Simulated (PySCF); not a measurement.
A computed series [M(H2O)2]3+

Computed with PySCF 2.14.0, PBE, def2-SVP on the ligands, density fitting, scalar-relativistic core potentials, no spin-orbit coupling, vacuum. Each member is relaxed from one template within its symmetry. Distances are means of the shortest metal–ligand contacts, charges and spins Mulliken's; removal energies are rigid, with the ligand's formal charge and no counterpoise, so too large; for an anion taken off a cation in vacuum most of it is the attraction of opposite charges, and multiply charged cations can part far more cheaply with an electron moved from ligand to metal. lcecp potentials hold a fixed number of 4f electrons in the core, out of states, spins and gaps.

| metal | basis on the metal | point group | M–H2O (Å) | charge on M (e) | removal of one H2O (eV) | strongest infrared band, degenerate modes summed (cm⁻¹) | unstable modes (below −25 cm⁻¹) |
| --- | --- | --- | --- | --- | --- | --- | --- |
| Pm | lcecp-1-SVP with ECP50 | C1 | 2.290 | 2.16 | 4.29 | 3359 | 0 |
| Ac | Stuttgart RSC 1997 with ECP60 | C1 | 2.443 | 2.20 | 3.78 | 3413 | 0 |

Question: What does the calculation give for Eu, lcecp-1-SVP with ECP52?

Answer: point group: C1, M–H2O (Å): 2.256, charge on M (e): 2.13, removal of one H2O (eV): 4.41, strongest infrared band, degenerate modes summed (cm⁻¹): 3349, unstable modes (below −25 cm⁻¹): 0.
```xyz
7

Eu    1.1027    0.1124   -0.0046
O    -0.1682    0.0349    1.8583
H     0.0886    0.3114    2.7905
H    -1.1090   -0.2954    1.9803
O    -0.1718   -0.0706   -1.8570
H     0.0965   -0.4330   -2.7558
H    -1.1240    0.2094   -2.0117
```

Moved off a saddle point of the template and relaxed again: Pm, Eu, Ac. One start shape was tried for each, so a minimum needn't be the lowest isomer.

Time and hardware: 12 timed runs behind this (inputs of 7 atoms) needed 0.9 s to 2.7 min of wall time each (median 41 s), on 2 to 4 threads of Arm Neoverse V1 or Arm Neoverse V2. The hosts were shared with other jobs, which can slow a run.
